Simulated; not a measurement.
The same ligand exchange along the group Mg, Zn, Cd.

Calculated with an electronic-structure code (gas phase, PBE0-D4/def2-TZVP geometries, no zero-point term in ΔE). CCSD(T)/CBS adds triple-zeta CCSD(T) − MP2 to the extrapolated MP2 energy (def2 sets, frozen cores). This one scheme is used for every species. DFT in def2-TZVPP. def2 core potentials past Kr. For Br, Cd, Mg outer-core shells are correlated without core-valence functions, which leaves a few kJ/mol of doubt a bond. Scalar relativity is left out up to krypton. Each species was taken in one conformer, which may not be the lowest.

```csv
reaction,CCSD(T)/CBS(def2) (eV)
`[NH2][Mg][OH]` + HBr → `[NH2][Mg][Br]` + H₂O,-0.98
`[NH2][Zn][OH]` + HBr → `[NH2][Zn][Br]` + H₂O,-1.20
`[NH2][Cd][OH]` + HBr → `[NH2][Cd][Br]` + H₂O,?
```

Question: Fill in the missing values. (Estimate.)

Answer: Computed: `[NH2][Cd][OH]` + HBr → `[NH2][Cd][Br]` + H₂O: -1.48 eV.

Largest T1 diagnostic: 0.017, for `[NH2][Zn][OH]`.

Wall-clock times of runs on species here: PBE0-D4/def2-TZVP vibrational analysis (8 runs), 0.8 to 88 s each. They ran on 2 to 4 threads of AMD EPYC 7R13 or Arm Neoverse V2 (where recorded). Some shared hosts; development build.
